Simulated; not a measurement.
`F/C(Cl)=C\[SiH3]` and `[SiH3]/C=C(\[SiH3])Cl` differ in one atom or group.

PBE0-D4/def2-TZVP geometries, multiplicity 1.

```tsv
property	`F/C(Cl)=C\[SiH3]`
HOMO energy (B3LYP/def2-TZVPP) / eV	-7.49
LUMO energy (PBE/def2-TZVPP) / eV	-1.71
LUMO energy (B3LYP/def2-TZVPP) / eV	-1.01
HOMO–LUMO gap (ωB97M-V/def2-TZVPP) / eV	11.16
HOMO energy (PBE0/def2-TZVPP) / eV	-7.72
size of the dipole moment (ωB97M-V/def2-TZVPP) / D	0.99
```

Problem. What does the change do to each property? (Best estimate.)

Solution. The program gave:
| property | `[SiH3]/C=C(\[SiH3])Cl` | shift |
| --- | --- | --- |
| HOMO energy (B3LYP/def2-TZVPP) / eV | -7.47 | 0.02 |
| LUMO energy (PBE/def2-TZVPP) / eV | -2.29 | -0.58 |
| LUMO energy (B3LYP/def2-TZVPP) / eV | -1.56 | -0.55 |
| HOMO–LUMO gap (ωB97M-V/def2-TZVPP) / eV | 10.49 | -0.67 |
| HOMO energy (PBE0/def2-TZVPP) / eV | -7.71 | 0.01 |
| size of the dipole moment (ωB97M-V/def2-TZVPP) / D | 0.84 | -0.15 |

Dipoles are sizes alone; their direction can turn.

B3LYP here is the variant with VWN-RPA as its local correlation; programs differ in this.

Positive LUMOs are unbound, so they and the gaps depend on the basis.

Wall times of runs on species here (9 to 12 atoms): PBE0-D4/def2-TZVPP single point (2 runs), 2.1 to 6.5 s each; wB97M-V/def2-TZVPP single point (2 runs), 8 to 17 s each; PBE0-D4/def2-TZVP relaxation (2 runs), 20 to 30 s each. They ran on 4 threads of Arm Neoverse V1 or Arm Neoverse V2. The hosts were shared with other jobs. The program was a development build.
